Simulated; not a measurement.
`C[SiH]([SiH3])[SbH2]` and `C[SiH](O)[SbH2]` differ in one atom or group.

PBE0-D4/def2-TZVP geometries, multiplicity 1. Each molecule was computed in one conformer, which needn't be the lowest.

Elements past krypton have def2 core potentials.

```csv
property,`C[SiH]([SiH3])[SbH2]`
HOMO energy (PBE/def2-TZVPP) / eV,-5.94
HOMO energy (ωB97M-V/def2-TZVPP) / eV,-8.78
size of the dipole moment (B3LYP/def2-TZVPP) / D,1.16
LUMO energy (PBE0/def2-TZVPP) / eV,-0.60
size of the dipole moment (ωB97M-V/def2-TZVPP) / D,1.13
HOMO energy (PBE0/def2-TZVPP) / eV,-6.86
```

(1) What does the change do to each property? (Estimate.)

## Answers

(1) The program gave:
```tsv
property	`C[SiH](O)[SbH2]`	shift
HOMO energy (PBE/def2-TZVPP) / eV	-5.93	0.01
HOMO energy (ωB97M-V/def2-TZVPP) / eV	-8.89	-0.11
size of the dipole moment (B3LYP/def2-TZVPP) / D	1.88	0.72
LUMO energy (PBE0/def2-TZVPP) / eV	-0.25	0.35
size of the dipole moment (ωB97M-V/def2-TZVPP) / D	1.97	0.84
HOMO energy (PBE0/def2-TZVPP) / eV	-6.91	-0.05
```

With PBE0 the HOMO falls by 0.05 eV and the LUMO rises by 0.35 eV, so the gap widens by about 0.40 eV. PBE moves the HOMO by 0.01 eV and ωB97M-V by -0.11 eV. Dipoles are sizes alone; their direction can turn.

B3LYP here is the variant with VWN-RPA as its local correlation; programs differ in this.

Spin–orbit coupling is left out; it splits and shifts lone-pair levels of the heavy atoms by tenths of an eV.

Positive LUMOs are unbound, so they and the gaps depend on the basis.

Wall times of runs on species here (11 to 13 atoms): PBE0-D4/def2-TZVPP single point (2 runs), 3.5 to 8 s each; B97M-V/def2-TZVPP single point, 17 s; wB97M-V/def2-TZVPP single point (2 runs), 14 to 31 s each; PBE0-D4/def2-TZVP relaxation (2 runs), 49 to 65 s each; PBE0-D4/def2-TZVP vibrational analysis, 5.2 min. They ran on 4 threads of Arm Neoverse N1 or Arm Neoverse V1 (where recorded). Some hosts were shared, and the program was a development build.
